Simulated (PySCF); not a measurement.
Precursor series Zn OH-N(CH3)2. Gas-phase values, no solvent. One relaxed conformer stands for each flexible species; it need not be the lowest.

Level of theory: TPSSh-D3(BJ)/def2-TZVP // BP86-D3(BJ)/def2-SVP (PySCF). 

```tsv
species	charge on the central atom (meta-Löwdin) (e)	HOMO (eV)	mean distance from the central atom to its bonded neighbours (Å)	charge on the central atom (Mulliken) (e)	coordination number
0 of 2 OH replaced by N(CH3)2 ([Zn(OH)2])	1.28	-7.46	1.779	0.60	2
1 of 2 OH replaced by N(CH3)2 ([Zn(OH)(N(CH3)2)])	1.19	-5.26	1.801	0.38	2
2 of 2 OH replaced by N(CH3)2	1.12	-5.05	1.814	0.16	2
```
